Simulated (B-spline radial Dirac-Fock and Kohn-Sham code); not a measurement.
**Radiative decay of the L2 hole in Es⁴⁺**

System: Es⁴⁺ in the configuration [Rn] 5f9, inside a Watson sphere of charge -4 and radius 1.6 Å (a model of the Madelung potential; inside it an electron's potential energy is raised by 36.0 eV).

Input file task.json (cfg lists n, l and occupation; rrms is the nuclear radius in fm):

```json
{"items": [{
  "Z": 99,
  "q": 4,
  "cfg": [[1, 0, 2], [2, 0, 2], [2, 1, 6], [3, 0, 2], [3, 1, 6], [3, 2, 10], [4, 0, 2], [4, 1, 6], [4, 2, 10], [4, 3, 14], [5, 0, 2], [5, 1, 6], [5, 2, 10], [5, 3, 9], [6, 0, 2], [6, 1, 6]],
  "A": 252,
  "rrms": 5.8505,
  "watson": [-4, 1.6],
  "do": ["binding", "quiet", "decay"],
  "holes": ["K", "L1", "L2", "L3", "M1", "M2", "M3", "M4", "M5", "N1", "N2", "N3", "N4", "N5", "N6", "N7"]
}]}
```

Command: `python xray_run.py task.json out`

The computed values come from an atomic code on a B-spline grid: independent-particle rates on relativistic LDA orbitals of the hole state (multipoles up to L = 3, Coulomb Auger matrix elements, transition energies from Dirac-Fock).

```csv
line,multipole,energy (eV),width (meV),share (%)
Lη,E1,18874.9,130,2.13
L2-M3,E2,20594.2,7.62,0.125
Lβ1,E1,21244.6,4580,74.8
Lγ5,E1,23975.0,36.6,0.598
L2-N3,E2,24523.7,2.43,0.0397
Lγ1,E1,24830.6,1100,17.9
L2-N6,E2,25299.6,8.28,0.135
L2-O1,E1,25425.3,10.2,0.166
Lγ6,E1,25718.6,241,3.94
L2-P1,E1,25808.2,2.20,0.0360
```

The listed lines hold 99.9 % of the radiative rate. The radiative width is 6.11 eV in the length form and 6.28 eV in the velocity form; the two differ because the transition energies are not eigenvalue differences of the potential that gave the orbitals.
